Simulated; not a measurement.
The numbers below are computed, except where a source is named.
All-electron atom: Np13+ in [Hg]. Code: a radial shooting solver on a logarithmic mesh with Libxc functionals. Model: scalar-relativistic Kohn-Sham, PBE, spin-polarised, spherical densities, finite nucleus; Fermi nuclear charge, rms radius 5.7436 fm. Some entries of the table are withheld. Estimate them.

orbital,occ.,eigenvalue (Ry),<r^2> (bohr^2),<1/r> (bohr^-1)
1s,2,-8763.872,0.0002540,125.0
2s,2,(1),0.003789,29.47
2p,6,-1376.356,0.003405,24.49
3s,2,-432.0505,0.02426,10.86
3p,6,-353.9018,0.02611,9.459
3d,10,(2),0.02176,8.765
4s,2,-122.3953,0.1116,4.746
4p,6,-96.83884,0.1305,4.167
4d,10,-71.43625,0.1421,3.766
4f,14,-44.68044,(3),3.427
5s,2,-39.07661,0.4685,2.165
5p,6,-30.99656,0.5867,1.880
5d,10,-22.45296,0.7697,1.601
6s,2,-16.86452,1.755,1.070

Answer. 
(1) 2s eigenvalue (Ry): -1658.437
(2) 3d eigenvalue (Ry): -286.9832
(3) 4f <r^2> (bohr^2): 0.1400

Timing: the calculation behind this took 0.25 s on one thread (processor not recorded).
